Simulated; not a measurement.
All-electron atom: Lu3+ in [Kr] 4d10 4f14 5s2 5p5 6s1 (not the ground configuration).

Method: scalar-relativistic Kohn-Sham, PBE, spin-polarised, spherical densities, finite nucleus; open shells are filled with parallel spins first (spin-orbit coupling, left out, can overturn this in heavy ions); Fermi nuclear charge, rms radius 5.37 fm; computed with a radial shooting solver on a logarithmic mesh with Libxc functionals.

Energy parts (hartree):
part                       energy
total                 -14558.7226
kinetic                15903.5852
electron-nucleus      -35791.7312
Hartree                 5628.5657
exchange-correlation    -299.1423

Orbitals (lengths in bohr, moments of r in powers of bohr):
orbital  occ.  eigenvalue (hartree)      <r>
1s up       1             -2324.732  0.01932
1s down     1             -2324.728  0.01932
2s up       1             -396.7568  0.08184
2s down     1             -396.7548  0.08184
2p up       3             -349.2552  0.07292
2p down     3             -349.2522  0.07292
3s up       1             -90.84018   0.2126
3s down     1             -90.83855   0.2126
3p up       3             -76.57923   0.2123
3p down     3             -76.57727   0.2123
3d up       5             -59.44273   0.1925
3d down     5             -59.44060   0.1925
4s up       1             -19.05114   0.4781
4s down     1             -19.04772   0.4781
4p up       3             -14.37281   0.5081
4p down     3             -14.36903   0.5080
4d up       5              -8.26566   0.5480
4d down     5              -8.26034   0.5477
4f up       7              -1.56459   0.7100
4f down     7              -1.55087   0.7044
5s up       1              -3.45352    1.157
5s down     1              -3.41382    1.154
5p up       3              -2.34205    1.348
5p down     2              -2.29755    1.345
5d up       0              -1.07886    1.932
5d down     0              -1.02892    1.924
6s up       1              -1.00688    2.771
6s down     0              -0.95403    2.750
6p up       0              -0.75793    3.308

The highest occupied level is 6s up at -27.399 eV. The configuration is held as typed, so some empty levels lie below it. The electron density at the nucleus is 1.177e+06 e/bohr^3 (large components only). The spin density at the nucleus is 95.95 e/bohr^3 (1s -0.57, 2s 0.35, 3s 0.58, 4s 0.26, 5s -4.37, 6s 99.70). Spin moment in Bohr magnetons: 2. The density falls to 0.001 e/bohr^3 at r = 3.84 bohr. Summed over all electrons, <r^2> = 37.55 bohr^2, which gives a Langevin (diamagnetic) susceptibility term of -29.7 x 10^-6 cm^3/mol.

The run behind this took 0.31 s (wall time) on one thread (processor not recorded).
